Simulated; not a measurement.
Reactions of CH$_{6}$ClSbSi (`ClC[SiH2][SbH2]`).

Program: an electronic-structure code. Geometries: PBE0-D4/def2-TZVP. ΔE: electronic, gas phase. CCSD(T)/CBS is the MP2 limit (def2-TZVPP, def2-QZVPP) plus CCSD(T) − MP2 in def2-TZVPP, frozen cores. This one scheme is used for every species. Elements past krypton have def2 core potentials. For Sb outer-core shells are correlated without core-valence functions, which leaves a few kJ/mol of doubt a bond. Each species was taken in one conformer, which may not be the lowest. Close contacts that the SMILES don't draw, and that count in the energies: Cl···B 2.32 Å in `CB([SiH3])CCl`.

| reaction | CCSD(T)/CBS(def2) (eV) |
| --- | --- |
| `ClC[SiH2][SbH2]` + `[SiH3]BCl` → `Cl[BH][SbH2]` + `[SiH3][SiH2]CCl` | 0.10 |
| `ClC[SiH2][SbH2]` + `N[SiH2]S` → `N[SiH2][SbH2]` + `S[SiH2]CCl` | ? |
| `ClC[SiH2][SbH2]` + `C[CH]([AlH2])CO` → `OC[SiH2][SbH2]` + `C[CH]([AlH2])CCl` | 0.07 |
| `ClC[SiH2][SbH2]` + `C=NB(C)[SiH3]` → `C=N[SiH2][SbH2]` + `CB([SiH3])CCl` | 0.66 |

(1) Fill in the missing values. (An estimate is asked.)

Largest T1 diagnostic: 0.015, for `C=NB(C)[SiH3]`.

Results:

(1) The calculation gave: `ClC[SiH2][SbH2]` + `N[SiH2]S` → `N[SiH2][SbH2]` + `S[SiH2]CCl`: +0.11 eV.

Wall times of runs on species here: CCSD(T)/def2-TZVPP single point (13 runs), 2.2 s to 6.4 min each. They ran on 2 to 4 threads of various AMD EPYC, Arm Neoverse and Intel Xeon processors, plus one NVIDIA H100 GPU for one of the runs. Shared hosts and GPUs; development build.
